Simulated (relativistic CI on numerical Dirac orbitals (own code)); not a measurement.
Slater and spin-orbit integrals, Mc LXII

Calculated at this level of theory: Dirac-Coulomb-Breit CI, orbitals from a KLI potential per configuration, QED by a radiative potential, unscaled Slater integrals (own radial code, finite nucleus).

Slater integrals F^k, G^k are unscaled and averaged over j, outside the closed core [Ar] 3d10 4d10; ζ comes from projecting the Hamiltonian with its Breit term on Σ l·s of the shell.

- 4s²4p⁶4f⁸: F^2(4f,4f) = 479690, F^4(4f,4f) = 314980, F^6(4f,4f) = 231120, ζ(4f) = 110380 cm⁻¹; <r>(4f) = 0.2223, <r^2>(4f) = 0.05606 (bohr units).
- 4s²4p⁶4f⁷5s: F^2(4f,4f) = 481920, F^4(4f,4f) = 316530, F^6(4f,4f) = 232290, ζ(4f) = 111600, G^3(4f,5s) = 70116 cm⁻¹; <r>(4f) = 0.2215, <r^2>(4f) = 0.05561, <r>(5s) = 0.3792, <r^2>(5s) = 0.1611 (bohr units).
- 4s²4p⁵4f⁹: ζ(4p) = 5.1618e+06, F^2(4f,4f) = 479230, F^4(4f,4f) = 314650, F^6(4f,4f) = 230870, F^2(4p,4f) = 430440, G^2(4p,4f) = 339510, G^4(4p,4f) = 249120, ζ(4f) = 109640 cm⁻¹; <r>(4p) = 0.233, <r^2>(4p) = 0.06217, <r>(4f) = 0.2225, <r^2>(4f) = 0.05616 (bohr units).

Averages of the first 5 configurations, taken without configuration mixing, which lowers the lowest level and can move excited configurations by several eV; other configurations of the list can lie among them:

```json
{"Configuration": "4s²4p⁶4f⁸", "Parity": "even", "States": "3003", "Average energy above the lowest level (eV)": "138.0"}
{"Configuration": "4s²4p⁶4f⁷5s", "Parity": "odd", "States": "6864", "Average energy above the lowest level (eV)": "755.6"}
{"Configuration": "4s²4p⁵4f⁹", "Parity": "even", "States": "12012", "Average energy above the lowest level (eV)": "1507.8"}
{"Configuration": "4s4p⁶4f⁹", "Parity": "odd", "States": "4004", "Average energy above the lowest level (eV)": "2402.7"}
{"Configuration": "4p⁶4f⁹5s", "Parity": "odd", "States": "4004", "Average energy above the lowest level (eV)": "5293.9"}
```

Run time: the run behind this took 1.3 s of wall time on one thread (processor not recorded).
